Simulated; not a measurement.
Reactions of C2H4FNSi, SMILES `FC1=C([SiH3])N1`.

Calculated with an electronic-structure code (gas phase, PBE0-D4/def2-TZVP geometries, no zero-point term in ΔE). CCSD(T)/CBS adds triple-zeta CCSD(T) − MP2 to the extrapolated MP2 energy (def2 sets, frozen cores). This one scheme is used for every species. DFT in def2-TZVPP. def2 core potentials past Kr. For In, Mg, Te outer-core shells are correlated without core-valence functions, which leaves a few kJ/mol of doubt a bond. One conformer a species, not always the lowest.

```tsv
reaction	CCSD(T)/CBS(def2) (kJ/mol)
`FC1=C([SiH3])N1` + HCl → `[SiH3]Cl` + `FC1=CN1`	-50
`FC1=C([SiH3])N1` + `N[SiH](N)F` → `N[SiH](N)[SiH3]` + `FC1=C(F)N1`	347
`FC1=C([SiH3])N1` + `FB(F)F` → `FB(F)[SiH3]` + `FC1=C(F)N1`	?
`FC1=C([SiH3])N1` + `N[SiH](O)Cl` → `N[SiH](Cl)O[SiH3]` + `FC1=CN1`	-60
`FC1=C([SiH3])N1` + `CN[SiH3]` → `CN([SiH3])[SiH3]` + `FC1=CN1`	?
`FC1=C([SiH3])N1` + `[OH][In]([OH])[OH]` → `[OH][In]([OH])[O][SiH3]` + `FC1=CN1`	-59
`FC1=C([SiH3])N1` + `[OH][Mg][Cl]` → `[SiH3][O][Mg][Cl]` + `FC1=CN1`	-79
`FC1=C([SiH3])N1` + `OC[TeH]` → `OC([SiH3])[TeH]` + `FC1=CN1`	51
```

Problem. Fill in the missing values. (An estimate is asked.)

Solution. The program gave: `FC1=C([SiH3])N1` + `FB(F)F` → `FB(F)[SiH3]` + `FC1=C(F)N1`: +329.6 kJ/mol; `FC1=C([SiH3])N1` + `CN[SiH3]` → `CN([SiH3])[SiH3]` + `FC1=CN1`: -12.4 kJ/mol.

Largest T1 diagnostic: 0.017, for `[OH][In]([OH])[OH]`.

Wall times of runs on species here: PBE0-D4/def2-TZVP vibrational analysis (18 runs), 1.5 s to 4.6 min each. They ran on 2 to 4 threads of various AMD EPYC, Arm Neoverse and Intel Xeon processors (where recorded), plus one NVIDIA H100 GPU for one of the runs. Some shared hosts and GPUs; development build.
